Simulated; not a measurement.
Task: Db, 105 electrons, occupied as [Rn] 5f14 6d4.5 7s0.5 (fractional occupations, a model configuration). Calculated with a radial shooting solver on a logarithmic mesh with Libxc functionals: scalar-relativistic Kohn-Sham, PBE, spin-unpolarised, spherical densities, point nucleus. Some entries of the table are withheld. Estimate them.

orbital,occ.,eigenvalue (Ry),<1/r> (bohr^-1)
1s,2,-11934.40,162.0
2s,2,-2355.324,38.15
2p,6,-1837.288,28.72
3s,2,-618.7971,13.77
3p,6,-479.3272,11.20
3d,10,-384.4865,10.19
4s,2,-169.6294,6.024
4p,6,-124.4556,5.038
4d,10,-88.30678,4.531
4f,14,(1),4.186
5s,2,-40.60149,2.815
5p,6,-25.92132,2.345
5d,10,-13.22263,1.982
6s,2,(2),1.212
6p,6,-2.62576,(3)
5f,14,-1.63024,(4)
7s,0.5,-0.44690,0.3949
6d,4.5,(5),0.4919

Result: 
(1) 4f eigenvalue (Ry): -52.95916
(2) 6s eigenvalue (Ry): -6.10659
(3) 6p <1/r> (bohr^-1): 0.9148
(4) 5f <1/r> (bohr^-1): 1.464
(5) 6d eigenvalue (Ry): -0.17236

Cost: the run behind this took 0.24 s of wall time on one thread (processor not recorded).
